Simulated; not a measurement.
Program: an electronic-structure code. Geometries: PBE0-D4/def2-TZVP. ΔE: electronic, gas phase. CCSD(T)/CBS is the MP2 limit (def2-TZVPP, def2-QZVPP) plus CCSD(T) − MP2 in def2-TZVPP, frozen cores. Each species was taken in one conformer, which may not be the lowest. Close contacts that the SMILES don't draw, and that count in the energies: Cl···B 2.28 Å in `B[SiH2][SiH2]Cl`.

`C[SiH](N)[SiH2]N` + `B[SiH2][SiH2]Cl` → `B[SiH2][SiH](C)N` + `N[SiH2][SiH2]Cl`  (redistribution)

```csv
species,CCSD(T)/CBS(def2) energy (Eh)
`C[SiH](N)[SiH2]N`,-731.70077
`B[SiH2][SiH2]Cl`,-1066.33921
`B[SiH2][SiH](C)N`,-701.72710
`N[SiH2][SiH2]Cl`,-1096.31710
```

(1) Work out ΔE.

Largest T1 diagnostic among the species: 0.014.

Answers

(1) ΔE = (-701.72710) + (-1096.31710) − (-731.70077) − (-1066.33921) = -0.00422 Eh = -11.1 kJ/mol.

The D4 term adds +5.0 kJ/mol with B3LYP and +2.0 kJ/mol with PBE0; it sums over pairs of atoms, weighted by their polarisabilities, and B3LYP, whose exchange is more repulsive, gets the larger term. In def2-TZVPP, CCSD(T) changes the Hartree–Fock value by +34.9 kJ/mol (the triples alone add +5.7 kJ/mol) and MP2 changes it by +39.7 kJ/mol.

B3LYP here is the variant with VWN-RPA as its local correlation; programs differ in this.

Wall times of runs on species here: CCSD(T)/def2-TZVPP single point (4 runs), 4.1 s to 7.2 min each. They ran on 2 to 4 threads of various AMD EPYC and Arm Neoverse processors, plus one NVIDIA H100 GPU for one of the runs. Shared hosts and GPUs; development build.
